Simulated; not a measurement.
A run on C4H10FGa (`C[CH2][Ga]([F])[CH2]C`) with other settings.

```yaml
crystal:
  periodic: [false, false, false]
  atoms:
    - {symbol: C, position_ang: [-1.456424, 2.397277, -1.755130]}
    - {symbol: C, position_ang: [-1.722792, 1.161424, -0.607499]}
    - {symbol: Ga, position_ang: [0.080034, 0.022346, -0.056216]}
    - {symbol: F, position_ang: [1.642355, 0.469710, -1.208062]}
    - {symbol: C, position_ang: [0.566846, -1.492543, 1.466755]}
    - {symbol: C, position_ang: [2.101859, -2.216810, 1.279790]}
    - {symbol: H, position_ang: [-0.967726, 1.957035, -2.785736]}
    - {symbol: H, position_ang: [-2.500622, 2.966789, -2.049773]}
    - {symbol: H, position_ang: [-0.681024, 3.244447, -1.334200]}
    - {symbol: H, position_ang: [-2.214091, 1.611558, 0.422769]}
    - {symbol: H, position_ang: [-2.543334, 0.348504, -1.024782]}
    - {symbol: H, position_ang: [-0.324923, -2.335220, 1.459451]}
    - {symbol: H, position_ang: [0.476060, -0.939774, 2.559698]}
    - {symbol: H, position_ang: [2.996608, -1.383619, 1.286342]}
    - {symbol: H, position_ang: [2.330559, -3.018579, 2.177761]}
    - {symbol: H, position_ang: [2.190969, -2.817742, 0.218113]}
basis:
  gaussian: {orbitals: STO-3G}
magnetization: {spin_polarized: true, initial_magnetization: 2}
hamiltonian: {xc: {name: B2GP-PLYP}}
scf: {lower_state_search: off}
output: {forces: true}
```

```sh
$ dft run in.yaml --threads 4 --pin off --events-out ev --progress --plain --max-ram 11315MiB
```

Shortened log:

```
Functional definition: B2GP-PLYP
667 factors; integrals over basis functions are off by at most 8.7e-5 eV
mean field evaluation 1: about -58544.4789 eV, gradient 1.2e2 eV
mean field evaluation 2: about -58544.6005 eV, gradient 1.2e2 eV
mean field evaluation 4: about -58634.8482 eV, gradient 4.4e1 eV
mean field evaluation 8: about -58666.4568 eV, gradient 1.3e0 eV
mean field evaluation 16: about -58666.4670 eV, gradient 3.1e-2 eV
mean field evaluation 32: about -58666.5108 eV, gradient 1.3e-1 eV
mean field -58666.51546115 eV, -2155.9546776049 hartree, gradient 1.8e-6 eV, S^2 2.025541; 0 other end points of the search recorded, 0 dependent functions left out
14 core orbitals not correlated: weight in the atoms' cores, before any rotation towards them, 0.999 or more for the frozen orbitals, at most 0.000 for the correlated occupied ones
reference -58666.51558034 eV, -2155.9546819848 hartree; 24, 22 occupied and 15, 17 virtual orbitals, 667 factors
second order -10.69882862 eV of doubles, -0.00000000 eV of singles
Total energy: -58670.36715864 eV, -2156.0962248767 hartree
Atom 0 at    -1.456424     2.397277    -1.755130 Å, force     0.431783     0.549900    -0.514613 eV/Å
Atom 1 at    -1.722792     1.161424    -0.607499 Å, force    -2.184811     0.162535     0.224996 eV/Å
Atom 2 at     0.080034     0.022346    -0.056216 Å, force     1.594490     0.454327    -1.179574 eV/Å
Atom 3 at     1.642355     0.469710    -1.208062 Å, force    -2.327946    -0.665971     1.717068 eV/Å
Atom 4 at     0.566846    -1.492543     1.466755 Å, force    -0.640755    -0.965209     1.872578 eV/Å
Atom 5 at     2.101859    -2.216810     1.279790 Å, force     0.755504    -0.211804    -0.367542 eV/Å
Atom 6 at    -0.967726     1.957035    -2.785736 Å, force    -1.564071     1.158582     3.223786 eV/Å
Atom 7 at    -2.500622     2.966789    -2.049773 Å, force     3.089477    -1.908336     1.052737 eV/Å
Atom 8 at    -0.681024     3.244447    -1.334200 Å, force    -2.407863    -2.691080    -1.097093 eV/Å
Atom 9 at    -2.214091     1.611558     0.422769 Å, force     1.600542    -1.148454    -3.206982 eV/Å
Atom 10 at    -2.543334     0.348504    -1.024782 Å, force     2.533441     2.600938     1.047186 eV/Å
Atom 11 at    -0.324923    -2.335220     1.459451 Å, force     2.879662     2.421057    -0.108575 eV/Å
Atom 12 at     0.476060    -0.939774     2.559698 Å, force     0.531065    -1.727966    -3.318756 eV/Å
Atom 13 at     2.996608    -1.383619     1.286342 Å, force    -2.883047    -2.422322     0.068396 eV/Å
Atom 14 at     2.330559    -3.018579     2.177761 Å, force    -0.918756     2.526888    -2.657869 eV/Å
Atom 15 at     2.190969    -2.817742     0.218113 Å, force    -0.488717     1.866915     3.244256 eV/Å
Dipole moment:    -0.231410    -0.066015     0.170832 e Å
Checks for a lower state left out: starts, cluster_reference, orbital_swaps, neighbouring_geometries, increment
```

Run time 16 s (4 threads of an Arm Neoverse V2 on a shared host); peak host memory 0.74 GiB.
